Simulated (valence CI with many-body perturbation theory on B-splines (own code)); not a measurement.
Results of a calculation; reference values are marked as such.
**Ladder of approximations for Bh⁵⁷⁺**

Level of theory: valence CI with perturbative core correlation (CI+MBPT): four valence electrons over a frozen Dirac-Fock core [Kr] 4d10, radial functions for each j: 8 s, 8 p, 9 d, 9 f, 6 g, 3 h, 2 i, with the one-electron correlation potential Σ1 (screened to all orders), the two-electron term Σ2, the three-electron term Σ3, Breit, model QED; selected single and double excitations, second order for the rest (own B-spline code, finite nucleus).

The last digits are not significant, and no measured levels were compared; by estimate large intervals hold to a few tenths of a per cent, small ones and those within an open d or f shell to about a per cent. Core correlation moves these levels by up to 15000 cm⁻¹, and in measured spectra 5 to 20 % of such shifts remained as error; rates that hang on mixing are uncertain with them. Only levels of the ground parity were solved; by the run's estimate the other parity begins above the list, which can be wrong where configurations are misplaced. The start configuration was taken from a lighter ion of the sequence.

Each rung adds one term. CI alone is the Dirac-Coulomb CI over the frozen core; QED comes last and gives the full result, which names the levels. Energies are above (4f5/2^4) J=4 on the same rung, in cm⁻¹.

Levels are named by their leading jj configuration (3d3/2^4 stands for four electrons in 3d with j = 3/2), which in mixed levels can hold well under half, so a name can repeat and another be missing. Letters in brackets count levels of one name in rising energy.

```tsv
Level	CI alone	Σ1	Σ2	Σ3	Breit	QED	Full
(4f5/2^4) J=2	55176	+29	-3744	+922	+2853	-11	55225
(4f5/2^4) J=0	178504	+189	-7667	+797	+6098	+26	177947
(4f5/2^3 4f7/2) J=5 [a]	240554	+1666	+3702	+192	-8578	+968	238504
(4f5/2^3 4f7/2) J=4 [a]	271718	+1661	+2068	+307	-7022	+945	269677
(4f5/2^3 4f7/2) J=1 [a]	283613	+1688	+827	+1080	-4136	+959	284032
(4f5/2^3 4f7/2) J=6 [a]	297044	+1760	+2778	+39	-13182	+995	289434
(4f5/2^3 4f7/2) J=7	307062	+1732	+2285	-37	-15503	+974	296513
(4f5/2^3 4f7/2) J=3 [a]	301617	+1706	+1019	+676	-6832	+958	299144
(4f5/2^3 4f7/2) J=8	314248	+1721	+2272	+278	-18238	+963	301243
(4f5/2^3 4f7/2) J=2 [a]	305464	+1708	-231	+761	-5506	+958	303154
(4f5/2^3 4f7/2) J=3 [b]	312955	+1720	-983	+1138	-4981	+962	310812
(4f5/2^3 4f7/2) J=2 [b]	328422	+1763	+186	-412	-6005	+983	324937
(4f5/2^3 4f7/2) J=5 [b]	354049	+1789	-873	+358	-10291	+982	346014
(4f5/2^3 4f7/2) J=4 [b]	386841	+1816	-3775	+2295	-8584	+980	379574
(4f5/2^3 4f7/2) J=1 [b]	408111	+1841	-4566	+1157	-1567	+988	405964
(4f5/2^3 4f7/2) J=4 [c]	440743	+1990	-3914	+725	-7644	+1061	432961
(4f5/2^3 4f7/2) J=6 [b]	446006	+1915	-3965	+965	-11497	+1010	434434
(4f5/2^3 4f7/2) J=5 [c]	474912	+2069	-5334	+982	-8983	+1092	464737
(4f5/2^3 4f7/2) J=3 [c]	473162	+2008	-6472	+1651	-5626	+1053	465777
(4f5/2^3 4f7/2) J=2 [c]	474156	+2040	-6673	+1577	-5267	+1072	466905
(4f5/2^2 4f7/2^2) J=6 [a]	512233	+3317	+6647	+181	-17371	+1913	506921
(4f5/2^2 4f7/2^2) J=7 [a]	545681	+3405	+6302	+221	-21665	+1949	535894
(4f5/2^2 4f7/2^2) J=8 [a]	560729	+3406	+5914	+394	-24556	+1943	547830
(4f5/2^2 4f7/2^2) J=4 [a]	559393	+3380	+4482	+214	-14334	+1923	555059
(4f5/2^2 4f7/2^2) J=5 [a]	562880	+3345	+4138	+277	-15418	+1899	557120
(4f5/2^2 4f7/2^2) J=2 [a]	566056	+3386	+4091	+817	-12052	+1922	564221
(4f5/2^2 4f7/2^2) J=3 [a]	572063	+3404	+3669	+891	-13753	+1931	568205
(4f5/2^2 4f7/2^2) J=1 [a]	582045	+3414	+3994	+176	-12388	+1933	579174
(4f5/2^2 4f7/2^2) J=2 [b]	586769	+3395	+2640	-407	-12351	+1919	581964
(4f5/2^2 4f7/2^2) J=9	600365	+3426	+4593	+711	-27818	+1932	583209
(4f5/2^2 4f7/2^2) J=8 [b]	603794	+3450	+5457	+17	-25765	+1945	588898
```

The middle columns are the shifts that each term adds.

Problem. How does the ionisation energy move along the ladder, and which term matters most?

Solution. CI alone 3453.7, + Σ1 3457.7, + Σ2 3469.5, + Σ3 3469.5, + Breit 3467.4, + QED 3467.8 eV. The largest step is Σ2, 11.7 eV.

The calculation behind this took 3.3 min on one thread of Intel Xeon 6975P-C (Granite Rapids). The host was shared with other jobs.
